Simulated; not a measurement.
Reaction (formal exchange of groups at a C–B bond): `BCS[SiH2]C` + CH₄ → `CCS[SiH2]C` + BH₃

Calculated with an electronic-structure code (gas phase, PBE0-D4/def2-TZVP geometries, no zero-point term in ΔE). CCSD(T)/CBS is the MP2 limit (def2-TZVPP, def2-QZVPP) plus CCSD(T) − MP2 in def2-TZVPP, frozen cores. This one scheme is used for every species. One conformer a species, not always the lowest.

| species | HF/CBS(def2) energy (Eh) |
| --- | --- |
| `BCS[SiH2]C` | -792.22752 |
| CH₄ | -40.21695 |
| `CCS[SiH2]C` | -806.02389 |
| BH₃ | -26.40255 |

(1) Work out ΔE.

Largest T1 diagnostic among the species: 0.011.

## Answers

(1) ΔE = (-806.02389) + (-26.40255) − (-792.22752) − (-40.21695) = 0.01803 Eh = +47.3 kJ/mol. CCSD(T)/CBS gives +52.7 kJ/mol.

In def2-TZVPP, CCSD(T) changes the Hartree–Fock value by +3.9 kJ/mol (the triples alone add +0.4 kJ/mol) and MP2 changes it by +4.0 kJ/mol. From PBE to PBE0 (25 % exact exchange), in def2-TZVPP and without D4, ΔE moves by −3.5 kJ/mol.

Wall times of runs on species here: MP2/def2-QZVPP single point (2 runs), 4.4 to 29 s each. They ran on 2 to 4 threads of AMD EPYC 7R13 or Intel Xeon Platinum 8375C, plus one NVIDIA H100 GPU for one of the runs. Shared hosts and GPUs; development build.
